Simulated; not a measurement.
The numbers below are computed, except where a source is named.
All-electron atom: Th LXXIV in [Ne] 3s2 3p5. Level of theory: Dirac Kohn-Sham, BLYP, spin-unpolarised, spherical densities, finite nucleus; open shells fill j = l - 1/2 first; Fermi nuclear charge, rms radius 5.7848 fm (a radial shooting solver on a logarithmic mesh with Libxc functionals).

Spin-orbit splittings of the eigenvalues, e(l+1/2) - e(l-1/2), with zeta = 2 splitting/(2l+1) and mean radii in bohr:

shell,occ.,splitting (eV),zeta (eV),<r> j=l-1/2,<r> j=l+1/2
2p,6,3494,2329,0.04703,0.05671
3p,5,931.6,621.1,0.1333,0.1481

The calculation behind this needed 0.05 s of wall time on one thread (processor not recorded).
